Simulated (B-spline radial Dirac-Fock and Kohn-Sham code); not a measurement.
Dipole and non-dipole photoemission parameters of Ts 4d3/2

System: neutral tennessine, configuration [Rn] 5f14 6d10 7s2 7p5 (predicted ground configuration); threshold 1965.0 eV (orbital energy of the model). Method: Dirac-Hartree-Slater photoionisation with a Latter tail; cross sections with all multipoles, angular parameters from the dipole term and its interference with E2. Computed with a B-spline atomic structure program.

For linearly polarised light dσ/dΩ = σ/(4π) [1 + β P₂(cos θ) + (δ + γ cos²θ) sin θ cos φ], with θ from the polarisation vector and φ the angle between the beam and the projection of the electron momentum on the plane normal to the polarisation.

```tsv
hν (eV)	σ (kb)	β	γ	δ
4360	47.3	0.835	-0.019	0.012
5570	29.2	1.039	-0.089	0.028
6110	?	?	?	?
6260	22.8	1.116	-0.078	0.042
8047.8	12.8	1.248	0.052	0.077
8540	11.1	1.273	0.102	0.086
9251.7	9.15	1.304	0.181	0.098
9720	8.10	1.322	0.236	0.105
11800	4.94	1.381	0.499	0.132
15000	2.58	1.432	0.922	0.165
```

Question: Give the values at 6110 eV.

Answer: σ = 24.0 kb, β = 1.101, γ = -0.083, δ = 0.039.
